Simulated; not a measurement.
One composition, many first guesses: Boric acid, drawn as OB(O)O. Multiplicity 1 throughout.

Start A:

```xyz
7

O     -0.9507    -0.7688    -0.2634
B      0.1697    -0.0175    -0.2187
O      0.0362     1.3425    -0.0904
O      1.3625    -0.6610    -0.3032
H     -1.7541    -0.2547    -0.1917
H     -0.4132     1.6656     0.6889
H      1.5496    -1.3061     0.3785
```
Charge 0, spin multiplicity 1.

Level of theory: PBE-D3(BJ)/def2-TZVP, restricted.

```json
[
 {"": "A", "start": "torsions set: O1-B2-O3-H6 = 60 deg, O1-B2-O4-H7 = -60 deg", "first stationary point": "minimum", "final structure": "same bonds", "point group; torsions O1-B2-O3-H6, O1-B2-O4-H7 (°)": "Cs; 0, 0", "ΔE (kcal/mol)": "4.4"},
 {"": "B", "start": "torsions set: O1-B2-O3-H6 = 180 deg, O1-B2-O4-H7 = 180 deg", "first stationary point": "minimum", "final structure": "same bonds", "point group; torsions O1-B2-O3-H6, O1-B2-O4-H7 (°)": "Cs; 180, -180", "ΔE (kcal/mol)": "4.4"},
 {"": "C", "start": "torsions set: O1-B2-O3-H6 = 120 deg, O1-B2-O4-H7 = 180 deg", "first stationary point": "minimum", "final structure": "same bonds", "point group; torsions O1-B2-O3-H6, O1-B2-O4-H7 (°)": "Cs; -180, -180", "ΔE (kcal/mol)": "4.4"},
 {"": "D", "start": "flat 2D drawing taken as the geometry", "first stationary point": "minimum", "final structure": "same bonds", "point group; torsions O1-B2-O3-H6, O1-B2-O4-H7 (°)": "Cs; 180, 180", "ΔE (kcal/mol)": "4.4"},
 {"": "E", "start": "reference geometry (rough xTB geometry)", "first stationary point": "minimum", "final structure": "same bonds", "point group; torsions O1-B2-O3-H6, O1-B2-O4-H7 (°)": "Cs; 180, 180", "ΔE (kcal/mol)": "4.4"},
 {"": "F", "start": "torsions set: O1-B2-O3-H6 = 0 deg, O1-B2-O4-H7 = 0 deg", "first stationary point": "minimum", "final structure": "same bonds", "point group; torsions O1-B2-O3-H6, O1-B2-O4-H7 (°)": "Cs; 0, 0", "ΔE (kcal/mol)": "4.4"},
 {"": "G", "start": "torsions set: O1-B2-O3-H6 = 180 deg, O1-B2-O4-H7 = -60 deg", "first stationary point": "minimum", "final structure": "same bonds", "point group; torsions O1-B2-O3-H6, O1-B2-O4-H7 (°)": "C3h; 180, 0", "ΔE (kcal/mol)": "0.0"}
]
```

ΔE is the electronic energy of the final structure above the lowest one found. Bonds are judged by distance (1.2 times the sum of covalent radii, 1.32 for bridging hydrogen, 1.5 where pieces are held stiffly; atoms across a flat four-ring of two O, N, S or halogen bridges, and doubly bridged s-block atoms, are not joined). A few starts can't show that the lowest structure is among them.
